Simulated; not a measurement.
BeMeEt (C3H8Be). Charge 0, multiplicity 1. Geometry PBE-D4/def2-SVP.

```xyz
12

Be   -0.5774   -0.3838   -0.3987
C    -1.0969   -0.9175   -1.9067
H    -0.3851   -1.6382   -2.3681
H    -1.2121   -0.0822   -2.6335
H    -2.0820   -1.4338   -1.8642
C    -0.0539    0.1536    1.1157
C     1.2941    0.9044    1.1667
H    -0.0149   -0.7251    1.8045
H    -0.8540    0.7986    1.5536
H     1.5674    1.2248    2.1955
H     2.1324    0.2778    0.7950
H     1.2824    1.8214    0.5402
```

Estimate the orbital energies around the gap (eV) with HF/6-31G, PBE-D4/def2-SVP, PBE0-D4/def2-SVP, PBE0-D4/def2-TZVP, ωB97X-V/def2-TZVP.


```json
{"orbital": "HOMO−13", "HF/6-31G": "-304.37", "PBE-D4/def2-SVP": "-268.35", "PBE0-D4/def2-SVP": "-277.48", "PBE0-D4/def2-TZVP": "-277.27", "ωB97X-V/def2-TZVP": "-278.48"}
{"orbital": "HOMO−12", "HF/6-31G": "-304.23", "PBE-D4/def2-SVP": "-268.26", "PBE0-D4/def2-SVP": "-277.39", "PBE0-D4/def2-TZVP": "-277.12", "ωB97X-V/def2-TZVP": "-278.34"}
{"orbital": "HOMO−11", "HF/6-31G": "-125.91", "PBE-D4/def2-SVP": "-103.57", "PBE0-D4/def2-SVP": "-109.42", "PBE0-D4/def2-TZVP": "-109.28", "ωB97X-V/def2-TZVP": "-111.38"}
{"orbital": "HOMO−10", "HF/6-31G": "-27.03", "PBE-D4/def2-SVP": "-17.79", "PBE0-D4/def2-SVP": "-20.28", "PBE0-D4/def2-TZVP": "-20.50", "ωB97X-V/def2-TZVP": "-23.49"}
{"orbital": "HOMO−9", "HF/6-31G": "-24.55", "PBE-D4/def2-SVP": "-16.00", "PBE0-D4/def2-SVP": "-18.32", "PBE0-D4/def2-TZVP": "-18.54", "ωB97X-V/def2-TZVP": "-21.49"}
{"orbital": "HOMO−8", "HF/6-31G": "-22.16", "PBE-D4/def2-SVP": "-14.26", "PBE0-D4/def2-SVP": "-16.41", "PBE0-D4/def2-TZVP": "-16.61", "ωB97X-V/def2-TZVP": "-19.50"}
{"orbital": "HOMO−7", "HF/6-31G": "-15.69", "PBE-D4/def2-SVP": "-10.14", "PBE0-D4/def2-SVP": "-11.77", "PBE0-D4/def2-TZVP": "-11.82", "ωB97X-V/def2-TZVP": "-14.47"}
{"orbital": "HOMO−6", "HF/6-31G": "-15.23", "PBE-D4/def2-SVP": "-9.72", "PBE0-D4/def2-SVP": "-11.34", "PBE0-D4/def2-TZVP": "-11.38", "ωB97X-V/def2-TZVP": "-14.03"}
{"orbital": "HOMO−5", "HF/6-31G": "-14.10", "PBE-D4/def2-SVP": "-9.04", "PBE0-D4/def2-SVP": "-10.54", "PBE0-D4/def2-TZVP": "-10.59", "ωB97X-V/def2-TZVP": "-13.14"}
{"orbital": "HOMO−4", "HF/6-31G": "-14.09", "PBE-D4/def2-SVP": "-9.03", "PBE0-D4/def2-SVP": "-10.53", "PBE0-D4/def2-TZVP": "-10.59", "ωB97X-V/def2-TZVP": "-13.13"}
{"orbital": "HOMO−3", "HF/6-31G": "-13.34", "PBE-D4/def2-SVP": "-8.55", "PBE0-D4/def2-SVP": "-10.01", "PBE0-D4/def2-TZVP": "-10.02", "ωB97X-V/def2-TZVP": "-12.50"}
{"orbital": "HOMO−2", "HF/6-31G": "-12.65", "PBE-D4/def2-SVP": "-7.81", "PBE0-D4/def2-SVP": "-9.25", "PBE0-D4/def2-TZVP": "-9.31", "ωB97X-V/def2-TZVP": "-11.79"}
{"orbital": "HOMO−1", "HF/6-31G": "-11.87", "PBE-D4/def2-SVP": "-7.16", "PBE0-D4/def2-SVP": "-8.58", "PBE0-D4/def2-TZVP": "-8.61", "ωB97X-V/def2-TZVP": "-11.15"}
{"orbital": "HOMO", "HF/6-31G": "-10.66", "PBE-D4/def2-SVP": "-6.20", "PBE0-D4/def2-SVP": "-7.57", "PBE0-D4/def2-TZVP": "-7.56", "ωB97X-V/def2-TZVP": "-10.00"}
{"orbital": "LUMO", "HF/6-31G": "3.74", "PBE-D4/def2-SVP": "-0.50", "PBE0-D4/def2-SVP": "0.30", "PBE0-D4/def2-TZVP": "0.06", "ωB97X-V/def2-TZVP": "1.39"}
{"orbital": "LUMO+1", "HF/6-31G": "3.87", "PBE-D4/def2-SVP": "-0.33", "PBE0-D4/def2-SVP": "0.47", "PBE0-D4/def2-TZVP": "0.32", "ωB97X-V/def2-TZVP": "2.18"}
{"orbital": "LUMO+2", "HF/6-31G": "4.89", "PBE-D4/def2-SVP": "0.05", "PBE0-D4/def2-SVP": "0.73", "PBE0-D4/def2-TZVP": "0.48", "ωB97X-V/def2-TZVP": "2.36"}
{"orbital": "LUMO+3", "HF/6-31G": "6.94", "PBE-D4/def2-SVP": "1.73", "PBE0-D4/def2-SVP": "2.56", "PBE0-D4/def2-TZVP": "1.96", "ωB97X-V/def2-TZVP": "3.74"}
{"orbital": "LUMO+4", "HF/6-31G": "8.00", "PBE-D4/def2-SVP": "2.44", "PBE0-D4/def2-SVP": "3.36", "PBE0-D4/def2-TZVP": "2.66", "ωB97X-V/def2-TZVP": "4.58"}
{"orbital": "LUMO+5", "HF/6-31G": "8.02", "PBE-D4/def2-SVP": "2.47", "PBE0-D4/def2-SVP": "3.39", "PBE0-D4/def2-TZVP": "2.82", "ωB97X-V/def2-TZVP": "4.70"}
```

Cost: 5 timed runs behind this (inputs of 12 atoms) took 0.21 to 3.6 s of wall time each (median 0.66 s), on 4 threads of Arm Neoverse V2. Of these: PBE0-D4/def2-SVP single point, 0.65 s; PBE-D4/def2-SVP single point, 0.66 s; PBE0-D4/def2-TZVP single point, 1.1 s; wB97X-V/def2-TZVP single point, 3.6 s. Launch command: `dft run in.yaml --threads 4 --pin off --events-out ev --progress --plain --max-ram 3916MiB`. Each time covers all that its run computed. The hosts were shared with other jobs. The program was a development build.
